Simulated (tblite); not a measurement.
Compound: C5H10NOPSi.
InChI=1S/C5H10NOPSi/c1-6(2)5-7-3-4(9)8-5/h3H,1-2,9H3

Computed values, GFN2-xTB/tblite, gas phase, harmonic and unscaled. The method is semi-empirical: single wavenumbers can be off by several per cent or more. Modes of hydrogen on silicon can be 10 to 20 % off.

Harmonic wavenumbers (cm⁻¹): 53.7, 64.6, 75.3, 114.2, 125.1, 140.7, 188.0, 233.8, 290.5, 310.5, 414.7, 439.3, 461.9, 526.3, 531.9, 563.2, 583.7, 713.1, 735.8, 738.9, 769.4, 781.8, 789.9, 966.5, 1034.1, 1045.8, 1083.1, 1105.5, 1119.2, 1141.0, 1181.9, 1231.2, 1286.6, 1404.0, 1404.9, 1443.2, 1464.3, 1471.7, 1476.7, 1492.9, 1532.9, 2241.6, 2249.5, 2256.2, 2907.9, 2911.0, 2999.2, 3004.2, 3016.8, 3045.0, 3118.7.

A = 3166, B = 654.9, C = 550.9 MHz; mass 159.027 u (most abundant isotopes); point group C1, symmetry number 1.

Task: Zero-point energy?

Result: ½Σν̃ = 30141 cm⁻¹ = 360.56 kJ/mol.

Task: What is S at 200 K and 1 bar for an ideal gas of classical rigid rotors and harmonic oscillators?

Result: Translation 163.78, rotation 120.63, vibration 100.35: S = 384.8 J/(mol K).

Task: And Cp and H(200 K) − H(0)?

Result: Cp = 136.76 J/(mol K), of which vibrations give 103.51 (their classical limit is 51 R = 424.0); H(200 K) − H(0) = 17.50 kJ/mol without the zero-point energy, 10.85 from vibrations.

Task: Blend soft modes into free rotors: weight 1/[1 + (100 cm⁻¹/ν̃)⁴] for the oscillator and the rest for a rotor with moment μB/(μ + B), μ = h/(8π²ν), B = 10⁻⁴⁴ kg m². What vibrational entropy results?

Result: 93.50 J/(mol K) in place of 100.35, which changes −T·S at 200 K by +1.37 kJ/mol.

Task: How do the functions run with temperature in this model?

Result: 
```csv
T (K),S (J/(mol K)),Cp (J/(mol K)),H − H(0) (kJ/mol),G − H(0) (kJ/mol),ln q(vib)
50,254.9,63.1,2.24,-10.51,0.62
100,307.7,90.6,6.12,-24.65,2.21
298.15,447.6,180.5,33.09,-100.36,8.68
373.15,491.5,211.3,47.81,-135.59,11.00
500,559.8,255.7,77.54,-202.34,14.80
750,676.0,317.2,149.74,-357.27,21.80
1000,773.1,356.7,234.34,-538.76,28.15
```

q(vib) and H(0) count from the zero-point level.

Hindered rotation and anharmonicity are outside this model. The structure is chiral; the term R ln 2 for an equal mix with its mirror image is left out.

Shape of the structure used: `[CH3:1][N:2]([CH3:3])[c:4]1[o:5][cH:6][c:7]([SiH3:8])[p:9]1`: C1–N2–C4–O5 19°.

Run time: the GFN2-xTB harmonic vibrations run behind this (19 atoms in its input) took 1.5 s on one thread of Arm Neoverse N1, with a peak memory of 0.18 GiB. The host was shared, so the time is rough.
